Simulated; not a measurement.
Question: Species: Sg2+. Configuration: [Rn] 5f14 6d3 7p1 (not the ground configuration). Calculated with a radial shooting solver on a logarithmic mesh with Libxc functionals: Dirac Kohn-Sham, PBE, spin-unpolarised, spherical densities, finite nucleus; open shells are shared between the two j in proportion to 2j + 1; Fermi nuclear charge, rms radius 5.97 fm (estimated from 0.836 A^(1/3) + 0.57 fm). Some entries of the table are withheld. Estimate them.

orbital,occ.,eigenvalue (Ry),<r^2> (bohr^2),<r> (bohr)
1s1/2,2,-12137.28,(1),0.01088
2s1/2,2,-2402.762,0.002446,0.04470
2p1/2,2,-2334.348,0.001613,0.03523
2p3/2,4,-1748.511,0.002764,0.04757
3s1/2,2,-634.1504,0.01601,0.1176
3p1/2,2,-601.4123,(2),0.1093
3p3/2,4,-461.5714,(3),0.1313
3d3/2,4,(4),0.01479,0.1122
3d5/2,6,(5),0.01633,0.1184
4s1/2,2,-175.9188,0.07237,0.2528
4p1/2,2,-160.2518,0.07072,0.2488
4p3/2,4,-121.3154,0.09543,0.2898
4d3/2,4,-96.78625,0.09162,0.2820
4d5/2,6,-90.14907,0.09888,0.2933
4f5/2,6,-57.85659,0.08676,(6)
4f7/2,8,-55.95215,0.09001,(7)
5s1/2,2,-43.70983,0.2874,0.5067
5p1/2,2,-36.96154,0.3018,(8)
5p3/2,4,-26.35236,0.4067,(9)
5d3/2,4,-16.50332,0.4750,0.6470
5d5/2,6,-14.96156,0.5155,0.6740
6s1/2,2,-8.06075,1.309,1.083
6p1/2,2,-5.87022,1.560,1.179
6p3/2,4,-4.00966,2.292,1.429
5f5/2,6,-3.76073,0.8580,0.8512
5f7/2,8,-3.48831,0.9080,0.8747
6d3/2,1.2,-1.66127,4.449,1.968
6d5/2,1.8,-1.52920,5.003,2.087
7p1/2,0.333333,-1.21469,10.81,3.109
7p3/2,0.666667,-0.98462,15.13,3.685

Answer: 
(1) 1s1/2 <r^2> (bohr^2): 0.0001705
(2) 3p1/2 <r^2> (bohr^2): 0.01410
(3) 3p3/2 <r^2> (bohr^2): 0.02008
(4) 3d3/2 eigenvalue (Ry): -410.2509
(5) 3d5/2 eigenvalue (Ry): -384.7575
(6) 4f5/2 <r> (bohr): 0.2738
(7) 4f7/2 <r> (bohr): 0.2791
(8) 5p1/2 <r> (bohr): 0.5181
(9) 5p3/2 <r> (bohr): 0.6018

The calculation behind this took 0.29 s (wall time) on one thread (processor not recorded).
